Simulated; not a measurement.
Problem. The berkelium ion Bk4+, [Rn] 5f7. Method: non-relativistic Kohn-Sham, exchange-only B88, spin-polarised, spherical densities, point nucleus; computed with a radial shooting solver on a logarithmic mesh with Libxc functionals. Every spin shell is full or empty, so the densities are truly spherical. Functionals are evaluated on that one density, not self-consistently. Rank these exchange functionals by their error against the exact value of the orbitals, and give that value: LDA, B88, revPBE, RPBE, PW86, OPTX, WC, SOGGA, APBE, revTPSS, r2SCAN, TASK.

Solution. Exact: -469.217 hartree. From best to worst, with 100 (|E| - |E exact|)/|E exact| (equal figures are ties): B88 +0.04, APBE +0.19, r2SCAN -0.23, RPBE -0.24, revPBE -0.27, PW86 -0.47, WC -0.59, revTPSS -0.90, SOGGA -1.68, TASK -1.69, OPTX +2.10, LDA -3.50.

The run behind this took 0.29 s of wall time on one thread (processor not recorded).
